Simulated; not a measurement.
Values are calculated unless marked as measured or tabulated.
Removal energies from the francium ion Fr13+, [Xe] 4f14 5d(3/2: 4, 5/2: 2), by Delta-SCF beside the eigenvalue of the level emptied. Code: a radial shooting solver on a logarithmic mesh with Libxc functionals. Model: Dirac Kohn-Sham, BLYP, spin-unpolarised, spherical densities, finite nucleus; Fermi nuclear charge, rms radius of each element as measured or else 0.836 A^(1/3) + 0.57 fm. Sub-shells are occupied by j as written (lower j first in brackets).

removed from                                       final configuration  Delta-SCF (eV)  -eigenvalue (eV)
5d5/2                                     [Xe] 4f14 5d(3/2: 4, 5/2: 1)          269.71            257.97
5d3/2                                     [Xe] 4f14 5d(3/2: 3, 5/2: 2)          276.16            264.19
5p3/2         [Kr] 4d10 4f14 5s2 5p(1/2: 2, 3/2: 3) 5d(3/2: 4, 5/2: 2)          356.07            343.06
5p1/2         [Kr] 4d10 4f14 5s2 5p(1/2: 1, 3/2: 4) 5d(3/2: 4, 5/2: 2)          395.93            381.98

Cost: 5 timed runs behind this took 0.16 to 0.17 s of wall time each (median 0.17 s), on one thread (processor not recorded).
